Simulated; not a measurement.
Geometry optimisation, DFT PBE, scalar-relativistic, plane waves, PAW.

The input (input.yaml):

```yaml
crystal:
  lattice:
    - [0.0, 5.43, 5.43]
    - [5.43, 0.0, 5.43]
    - [5.43, 5.43, 0.0]
  atoms:
    - { symbol: Si, position: [0.0, 0.0, 0.0] }
    - { symbol: Si, position: [0.125, 0.125, 0.125] }
    - { symbol: Si, position: [0.0, 0.0, 0.5] }
    - { symbol: Si, position: [0.125, 0.125, 0.625] }
    - { symbol: Si, position: [0.0, 0.5, 0.0] }
    - { symbol: Si, position: [0.125, 0.625, 0.125] }
    - { symbol: Si, position: [0.0, 0.5, 0.5] }
    - { symbol: Si, position: [0.125, 0.625, 0.625] }
    - { symbol: Si, position: [0.5, 0.0, 0.0] }
    - { symbol: Si, position: [0.625, 0.125, 0.125] }
    - { symbol: Si, position: [0.5, 0.0, 0.5] }
    - { symbol: Si, position: [0.625, 0.125, 0.625] }
    - { symbol: Si, position: [0.5, 0.5, 0.0] }
    - { symbol: Si, position: [0.625, 0.625, 0.125] }
    - { symbol: Si, position: [0.5, 0.5, 0.5] }
    - { symbol: Si, position: [0.625, 0.625, 0.625] }
    - { symbol: F, position: [0.87859, 0.8740398, 0.3759578], spin: 1.0 }
magnetization:
  spin_polarized: true
basis:
  ecutwfc: 420.0
kpoints:
  mp_grid: { grid: [2, 2, 2] }
hamiltonian:
  xc: pbe
  pseudopotentials: { kind: paw, paw: { folder: soft_1 } }
scf:
  occupations: { method: gaussian, width: 0.05 }
  lower_state_search: "off"
relax:
  f_tol: 0.03
  max_steps: 60
  adjacent_minimum: "off"
output:
  write_density: true
  write_potential: true
  elf: true
  volumetric_format: npy
```

Command:

```bash
$ dft run input.yaml --threads 2 --pin off --max-ram 5120MiB --backend cpu --events-out ev --progress --plain --runs-dir out
```

Where does it end, and by what steps?

The forces met the threshold. Limits of this set-up: coarse k mesh, a small cell, in which the defect meets its images. After 9 steps the energy has fallen by 0.078 eV; Si3 moved furthest, 0.24 Å. Joined: Si3–F17 (2.33 → 1.89 Å).

```json
{"step": "0", "energy less start (eV)": "0.0000", "largest force component (eV/Å)": "0.301", "accepted": "yes"}
{"step": "1", "energy less start (eV)": "-0.0217", "largest force component (eV/Å)": "0.091", "accepted": "yes"}
{"step": "2", "energy less start (eV)": "-0.0248", "largest force component (eV/Å)": "0.075", "accepted": "yes"}
{"step": "3", "energy less start (eV)": "-0.0288", "largest force component (eV/Å)": "0.081", "accepted": "yes"}
{"step": "4", "energy less start (eV)": "-0.0334", "largest force component (eV/Å)": "0.110", "accepted": "yes"}
{"step": "5", "energy less start (eV)": "-0.0445", "largest force component (eV/Å)": "0.154", "accepted": "yes"}
{"step": "6", "energy less start (eV)": "0.0356", "largest force component (eV/Å)": "0.924", "accepted": "no"}
{"step": "7", "energy less start (eV)": "-0.0656", "largest force component (eV/Å)": "0.241", "accepted": "yes"}
{"step": "8", "energy less start (eV)": "-0.0723", "largest force component (eV/Å)": "0.093", "accepted": "yes"}
{"step": "9", "energy less start (eV)": "-0.0776", "largest force component (eV/Å)": "0.030", "accepted": "yes"}
```

```xyz
17
Lattice="0.0000 5.4300 5.4300 5.4300 0.0000 5.4300 5.4300 5.4300 0.0000" Properties=species:S:1:pos:R:3
Si -0.038 -0.037 0.037
Si 1.332 1.333 1.427
Si 2.574 2.576 -0.141
Si 3.985 3.988 1.271
Si 2.734 0.028 2.742
Si 4.089 1.376 4.090
Si 5.391 2.753 2.676
Si 6.761 4.143 4.047
Si 0.026 2.733 2.741
Si 1.370 4.088 4.087
Si 2.750 5.391 2.676
Si 4.142 6.761 4.046
Si 2.719 2.722 5.438
Si 4.083 4.082 6.798
Si 5.455 5.456 5.448
Si 6.799 6.802 6.803
F 6.916 6.917 9.631
```

Whether the end is a true minimum wasn't checked by a vibrational analysis.

Time of the run: 2.3 min on 2 threads of Arm Neoverse V1, with other jobs on the host, peak memory 0.7 GiB.
